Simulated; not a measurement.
`F[SiH2][O][ZnH]` + `CF` → `F[CH2][ZnH]` + `O[SiH2]F` at 600 K and 1 bar (formal exchange of groups at a Zn–O bond).

Computed with an electronic-structure code on PBE0-D4/def2-TZVP structures; ΔE is electronic, products minus reactants. CCSD(T)/CBS adds triple-zeta CCSD(T) − MP2 to the extrapolated MP2 energy (def2 sets, frozen cores). This one scheme is used for every species. Scalar relativity is left out up to krypton. Each species was taken in one conformer, which may not be the lowest.

```json
{"species": "`F[SiH2][O][ZnH]`", "CCSD(T)/CBS energy (Eh)": "-2244.35972", "H − E (kJ/mol)": "131.6", "S (J/(mol·K))": "413.5"}
{"species": "`CF`", "CCSD(T)/CBS energy (Eh)": "-139.63461", "H − E (kJ/mol)": "127.6", "S (J/(mol·K))": "254.6"}
{"species": "`F[CH2][ZnH]`", "CCSD(T)/CBS energy (Eh)": "-1917.98456", "H − E (kJ/mol)": "129.1", "S (J/(mol·K))": "341.2"}
{"species": "`O[SiH2]F`", "CCSD(T)/CBS energy (Eh)": "-465.96250", "H − E (kJ/mol)": "127.7", "S (J/(mol·K))": "331.4"}
```

H − E and S are ideal-gas, rigid-rotor, harmonic terms from PBE0-D4/def2-TZVP, for one conformer and one mirror image of each species. 1 Eh = 2625.50 kJ/mol, R = 8.31446 J/(mol·K).

Question: By hand: ΔE, ΔH, ΔS and ΔG.

Answer: ΔE = (-1917.98456) + (-465.96250) − (-2244.35972) − (-139.63461) = 0.04727 Eh = 124.1 kJ/mol. Δ(H − E) = 129.1 + 127.7 − 131.6 − 127.6 = -2.4, so ΔH = 121.7 kJ/mol. ΔS = 341.2 + 331.4 − 413.5 − 254.6 = 4.5 J/(mol·K). ΔG = 121.7 − 600 × (4.5)/1000 = 119.0 kJ/mol.

Question: By hand: the equilibrium constant, and the temperature at which ΔG would vanish if ΔH and ΔS stayed fixed.

Answer: log₁₀ K = −ΔG/(RT ln 10) = -10.4. ΔG = 0 at ΔH/ΔS = 27044 K, far beyond where these terms or the molecules hold.

The number of gas molecules stays the same, so ΔS is small and ΔH decides. A doubt of 5 kJ/mol in ΔE shifts log₁₀ K by 0.4 here. Other conformers and mirror images would add mixing entropy, several J/(mol·K) or more a flexible species. Modes under 60 cm⁻¹, often nearly free rotors, make the harmonic entropy too high. These are equilibria of isolated gas molecules and say nothing of rates. Largest T1 diagnostic: 0.015 (customary marks: 0.02 for closed shells, 0.045 for open ones).

Wall-clock times of runs on species here (5 to 7 atoms): PBE0-D4/def2-TZVP relaxation (4 runs), 4.2 to 41 s each; PBE0-D4/def2-TZVP vibrational analysis (4 runs), 7.5 to 86 s each. They ran on 2 threads of AMD EPYC 9B14 or Intel Xeon Platinum 8175M (where recorded). Some hosts were shared, and the program was a development build.
